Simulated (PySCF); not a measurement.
Molecule: `O=[N+]([O-])c1ccco1`, C4H3NO3.

Bonds (- single, = double, # triple, : aromatic): O1=N2 1.209 Å, N2-O3 1.214 Å, N2-C4 1.431 Å, C4:C5 1.365 Å, C5:C6 1.423 Å, C6:C7 1.369 Å, C7:O8 1.343 Å, O8:C4 1.337 Å. C5 carries H9; C6 carries H10; C7 carries H11. Formal charges: N2 +1, O3 -1.

Geometry PBE0-D3(BJ)/def2-SVP throughout; GIAO in PySCF 2.14, gas phase, one conformer, non-relativistic; equivalent atoms averaged; functional PBE0.

Q: How do the absolute shieldings σ depend on the basis set? (a selection of nuclei; ppm; last column core-seconds on 1 thread of an Arm Neoverse V2, shared host)

A: 
```csv
basis set,functions,O1/O3,O8,N2,C4,C7,C6,C5,H11,H9,core-s
cc-pVDZ,127,-237.9,61.1,-88.2,44.6,56.8,84.2,86.2,24.08,24.15,12
def2-SVP,127,-238.7,61.0,-85.5,42.6,54.1,82.3,83.7,24.29,24.19,11
aug-cc-pVDZ,211,-223.7,59.7,-82.2,43.2,55.0,83.7,84.4,23.80,23.87,26
def2-TZVP,266,-263.9,34.6,-111.5,27.8,39.5,69.1,69.9,24.04,24.05,34
cc-pVTZ,282,-258.9,38.3,-107.0,29.8,41.4,70.5,71.8,23.89,23.87,39
IGLO-III,310,-276.6,29.9,-118.4,21.5,33.2,63.5,64.2,23.90,23.90,43
```

Q: Which nucleus among those listed moves most, in ppm?

A: O1/O3 (oxygen bonded to N): from -276.6 ppm with IGLO-III to -223.7 ppm with aug-cc-pVDZ. The smallest spread is 0.32 ppm, at H9. Proton shifts span only some 12 ppm, so a few tenths of a ppm matter as much there as several ppm in carbon.

Q: Taking the largest basis, IGLO-III (310 functions), as the yardstick, rank the others by their worst heavy-atom deviation.

A: def2-TZVP 12.7 ppm (266 functions), cc-pVTZ 17.7 ppm (282 functions), def2-SVP 38.0 ppm (127 functions), cc-pVDZ 38.7 ppm (127 functions), aug-cc-pVDZ 52.9 ppm (211 functions).

A small basis that lands close on one nucleus may do so by chance; judge by the trend and by all nuclei.
